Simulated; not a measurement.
Reactions of CH$_{7}$BSi$_{2}$, SMILES `[SiH3]C1B[SiH2]1`.

Isolated molecules relaxed with PBE0-D4/def2-TZVP; ΔE leaves out vibrations. CBS: MP2 limit from def2 TZ/QZ plus the TZ coupled-cluster correction, frozen cores. Functionals use def2-TZVPP. One conformer a species, not always the lowest.

```json
{"reaction": "`[SiH3]C1B[SiH2]1` + `C[NH][AlH][F]` → `C[N]([SiH3])[AlH][F]` + `B1C[SiH2]1`", "PBE-D4 (kJ/mol)": "-19"}
{"reaction": "`[SiH3]C1B[SiH2]1` + `[SiH3][NH][AlH][Cl]` → `[SiH3][N]([SiH3])[AlH][Cl]` + `B1C[SiH2]1`", "PBE-D4 (kJ/mol)": "-25"}
{"reaction": "`[SiH3]C1B[SiH2]1` + `C[CH2][AlH][OH]` → `C[CH2][AlH][O][SiH3]` + `B1C[SiH2]1`", "PBE-D4 (kJ/mol)": "-72"}
{"reaction": "`[SiH3]C1B[SiH2]1` + `OCS` → `[SiH3]OCS` + `B1C[SiH2]1`", "PBE-D4 (kJ/mol)": "-55"}
{"reaction": "`[SiH3]C1B[SiH2]1` + `N=C1C[SiH2]1` → `[SiH3]/N=C1\\C[SiH2]1` + `B1C[SiH2]1`", "PBE-D4 (kJ/mol)": "-8"}
```

Question: Give the CCSD(T)/CBS values in the same order. (Estimate.)

Answer: the program gave: -21, -28, -81, -59, -5 kJ/mol.

Largest T1 diagnostic: 0.014, for `[SiH3]/N=C1\C[SiH2]1`.

Wall-clock times of runs on species here: PBE0-D4/def2-TZVP vibrational analysis (10 runs), 35 s to 4 min each. They ran on 2 to 4 threads of various AMD EPYC, Arm Neoverse and Intel Xeon processors (where recorded), plus one NVIDIA H100 GPU for one of the runs. Some shared hosts and GPUs; development build.
